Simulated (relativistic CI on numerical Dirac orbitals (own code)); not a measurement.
Energy levels of Md³⁰⁺

Method of calculation: Dirac-Coulomb-Breit CI, KLI orbitals optimised for each configuration, model QED, unscaled Slater integrals (own radial code, finite nucleus).

Configuration list (outside the closed core [Kr] 4d10 4f14): 5s2.5p6.5d3, 5s2.5p6.5d2.5f, 5s2.5p5.5d4, 5s2.5p6.5d2.6s, 5s2.5p6.5d2.5g, 5s.5p6.5d4, 5s2.5p6.5d2.6p, 5s2.5p6.5d.5f.6s, 5s.5p6.5d3.5f, 5s2.5p6.5d.6s.6p, 5s2.5p6.5d.5f2, 5s2.5p6.5f3, 5s2.5p6.5f2.6s, 5s2.5p6.5f2.5g, 5s2.5p6.5f2.6p, 5s2.5p6.5d.6s2, 5s2.5p6.5f.6s2, 5s2.5p6.5g.6s2, 5s2.5p6.6s2.6p, 5s2.5p6.5d.5g2, 5s2.5p6.5f.5g2, 5s2.5p6.5g2.6s, 5s2.5p6.5g3, 5s2.5p6.5g2.6p, 5p6.5d5, 5p5.5d6, 5s2.5p6.5d.5f.6p, 5s2.5p6.5f.6s.6p, 5s2.5p6.5f.5g.6p, 5s2.5p6.5f.6p2. Double excitations out of closed p, d and f shells are left out; levels of such configurations are missing from the list, as are those of other unlisted configurations, and high levels can miss mixing partners. These lack a partner that the ground configuration has and come out too high: 5s.5p6.5d3.5f.

The lowest level is 5s2.5p6.5d3 4F_3/2, with 44 % of that term; Hund's rules for 5s2.5p6.5d3 give 4F with J = 3/2, in agreement.

| No. | Configuration | Term | J | E (cm⁻¹) | % | Lifetime (s) |
| --- | --- | --- | --- | --- | --- | --- |
| 1 | 5s2.5p6.5d3 | 4F | 3/2 | 0 | 44 |  |
| 2 | 5s2.5p6.5d3 | 4F | 5/2 | 146593 | 81 | 1.37e-05 |
| 3 | 5s2.5p6.5d3 | 4P | 3/2 | 158572 | 38 | 1.74e-05 |
| 4 | 5s2.5p6.5d3 | 4P | 1/2 | 170369 | 57 | 4.56e-05 |
| 5 | 5s2.5p6.5d3 | 2G | 7/2 | 171018 | 49 | 3.16e-03 |
| 6 | 5s2.5p6.5d3 | 2H | 9/2 | 172540 | 47 | 4.26e+01 |
| 7 | 5s2.5p6.5d3 | 2D | 5/2 | 220919 | 45 | 1.36e-04 |
| 8 | 5s2.5p6.5d3 | 4F | 7/2 | 313302 | 67 | 7.61e-06 |
| 9 | 5s2.5p6.5d3 | 4F | 9/2 | 325522 | 50 | 1.31e-05 |
| 10 | 5s2.5p6.5d3 | 4P | 3/2 | 331968 | 40 | 6.60e-06 |
| 11 | 5s2.5p6.5d3 | 2P | 1/2 | 338509 | 57 | 9.99e-06 |
| 12 | 5s2.5p6.5d3 | 4P | 5/2 | 341626 | 42 | 1.22e-05 |
| 13 | 5s2.5p6.5d3 | 2H | 11/2 | 348419 | 100 | 3.23e-05 |
| 14 | 5s2.5p6.5d3 | 2D | 5/2 | 361890 | 44 | 2.04e-05 |
| 15 | 5s2.5p6.5d3 | 2F | 7/2 | 364384 | 78 | 2.52e-05 |
| 16 | 5s2.5p6.5d3 | 2D | 3/2 | 404610 | 80 | 1.31e-05 |
| 17 | 5s2.5p6.5d3 | 2G | 9/2 | 490644 | 49 | 6.48e-06 |
| 18 | 5s2.5p6.5d3 | 2D | 3/2 | 516853 | 42 | 6.18e-06 |
| 19 | 5s2.5p6.5d3 | 2D | 5/2 | 539164 | 59 | 5.16e-06 |
| 20 | 5p5.5d4(3P) | 4P° | 3/2 | 1034110 | 21 | 1.52e-10 |
| 21 | 5p5.5d4(5D) | 6D° | 5/2 | 1158987 | 29 | 1.41e-10 |
| 22 | 5p5.5d4(5D) | 4P° | 1/2 | 1182082 | 28 | 6.71e-11 |
| 23 | 5p5.5d4(3P) | 4D° | 7/2 | 1182648 | 23 | 1.40e-10 |
| 24 | 5p5.5d4(3F) | 4F° | 9/2 | 1185733 | 29 | 1.81e-10 |
| 25 | 5p5.5d4(3P) | 2D° | 3/2 | 1187568 | 26 | 1.53e-10 |
| 26 | 5p5.5d4(3F) | 4G° | 11/2 | 1202814 | 33 | 3.27e-10 |
| 27 | 5p5.5d4(1G) | 2G° | 7/2 | 1204434 | 23 | 1.28e-10 |
| 28 | 5p5.5d4(3G) | 4F° | 5/2 | 1217636 | 25 | 1.15e-10 |
| 29 | 5p5.5d4(3F) | 4D° | 3/2 | 1223201 | 23 | 1.30e-10 |
| 30 | 5p5.5d4(3F) | 4D° | 5/2 | 1234266 | 25 | 8.91e-11 |

Energies count from the lowest computed level; ° marks odd parity; lifetimes are radiative, by E1, M1, E2, M2, E3 decay to levels of this space only. Percentages are summed over parent terms; the parents shown are those of the largest component, closed shells are left out there.

The mean weight of the leading LS term, summed over parents, in these 30 levels is 45 %, and that of the leading jj configuration (from the same eigenvectors) 97 %, so jj coupling describes them better and the LS labels are nominal.

At this charge energies of transitions that change n are usually good to better than 1 %, and those within a shell (Δn = 0) to a few per cent. Terms inside the open d or f shell come out 10 to 20 % too wide with unscaled integrals.

LS names give the leading component of a level, which can be under half, so a name can repeat, a term be missing and a line seem to break the LS rules.

Run time: the run behind this took 4.7 s of wall time on one thread of Arm Neoverse N1. The host was shared, so the time is rough.
